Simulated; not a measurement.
C₄H₁₂Cl₂NiSe₂⁺, that is cis-NiCl2(SeMe2)2 with one electron fewer. The state is a doublet with charge 1. Geometry PBE-D4/def2-SVP; atoms count from 1.

```xyz
21

Ni    0.386    0.901   -0.136
Cl    0.800    1.816   -2.017
Cl    0.928    2.270    1.406
Se    0.946   -0.959    1.201
C     0.101   -0.649    2.935
C     2.797   -0.548    1.677
H     0.312    0.391    3.244
H     0.519   -1.387    3.646
H    -0.983   -0.818    2.805
H     2.827    0.444    2.162
H     3.152   -1.355    2.345
H     3.380   -0.546    0.737
Se   -1.464   -0.268   -1.017
C    -0.841   -1.091   -2.676
C    -2.521    1.194   -1.772
H    -0.285   -0.331   -3.256
H    -1.731   -1.460   -3.219
H    -0.188   -1.938   -2.395
H    -1.895    1.751   -2.492
H    -3.412    0.742   -2.248
H    -2.826    1.842   -0.929
```

Single mean-field runs in def2-TZVP are fitted with def2-universal-jkfit. The name describes the singlet; other states may take another shape.

Problem. Estimate the Mulliken populations from the PBE0/def2-TZVP orbitals of the program.

Solution. 
```csv
atom,charge (e),spin (α − β),d electrons
Ni1,0.19,1.04,8.54
Cl2,-0.26,0.05,–
Cl3,-0.26,0.05,–
Se4,0.32,-0.07,–
C5,-0.41,0.00,–
C6,-0.39,0.00,–
H7,0.20,0.00,–
H8,0.19,0.00,–
H9,0.18,0.00,–
H10,0.20,0.00,–
H11,0.19,0.00,–
H12,0.19,0.00,–
Se13,0.32,-0.07,–
C14,-0.41,0.00,–
C15,-0.39,0.00,–
H16,0.20,0.00,–
H17,0.19,0.00,–
H18,0.18,0.00,–
H19,0.20,0.00,–
H20,0.19,0.00,–
H21,0.19,0.00,–
```
Mulliken values depend strongly on the basis.

Problem. Where does the spin sit?

Solution. Summed by element: Ni 1.04, Cl 0.10, Se -0.13, C 0.00, H -0.01, of 1 unpaired in all. Largest on single atoms: Ni1 1.04, Se4 -0.07, Se13 -0.07.

Problem. And the Mayer bond orders between heavy atoms (over 0.3)?

Solution. Ni1–Cl2 0.97 (2.13 Å); Ni1–Cl3 0.97 (2.13 Å); Ni1–Se4 0.75 (2.36 Å); Ni1–Se13 0.75 (2.36 Å); Se4–C5 1.00 (1.95 Å); Se4–C6 0.99 (1.95 Å); Se13–C14 1.00 (1.95 Å); Se13–C15 0.99 (1.95 Å).
